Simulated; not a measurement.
The same atomization along the group Mg, Zn, Cd.

Program: an electronic-structure code. Geometries: PBE0-D4/def2-TZVP. ΔE: electronic, gas phase. CCSD(T)/CBS adds triple-zeta CCSD(T) − MP2 to the extrapolated MP2 energy (def2 sets, frozen cores). This one scheme is used for every species, atoms too. DFT in def2-TZVPP. No spin–orbit coupling; open shells (•) take unrestricted orbitals. Spin–orbit coupling would lower the free atoms: a little for S. Elements past krypton have def2 core potentials. For Cd, Mg outer-core shells are correlated without core-valence functions, so the limit isn't a true one: a few kJ/mol of doubt a bond, and 10 to 20 or more in all where bonds break to atoms. Scalar relativity is left out up to krypton. One conformer a species, not always the lowest.

```json
{"reaction": "`[SH][Mg][SH]` → Mg (atom) + 2 H• + 2 S•", "CCSD(T)/CBS(def2) (eV)": "?"}
{"reaction": "`[SH][Zn][SH]` → Zn (atom) + 2 H• + 2 S•", "CCSD(T)/CBS(def2) (eV)": "12.69"}
{"reaction": "`[SH][Cd][SH]` → Cd (atom) + 2 H• + 2 S•", "CCSD(T)/CBS(def2) (eV)": "11.93"}
```

(1) Fill in the missing values. (Best estimate.)

Largest T1 diagnostic: 0.017, for Zn (atom).

## Answers

(1) The program gave: `[SH][Mg][SH]` → Mg (atom) + 2 H• + 2 S•: +13.52 eV.

For atomizations the MP2-based limit and the directly extrapolated one differ by several kJ/mol either way, and by 10 to 25 for some Ge, Se and Sn compounds, so smaller differences from it don't rank the levels.

Wall-clock times of runs on species here (5 atoms): PBE0-D4/def2-TZVPP single point (3 runs), 1.1 to 5 s each; PBE0-D4/def2-TZVP relaxation (3 runs), 14 to 37 s each; CCSD(T)/def2-TZVPP single point (2 runs), 11 to 73 s each; PBE0-D4/def2-TZVP vibrational analysis (3 runs), 21 s to 2.1 min each. They ran on 2 to 4 threads of Arm Neoverse V1 (where recorded). Some hosts were shared, so the times are rough. The program was a development build.
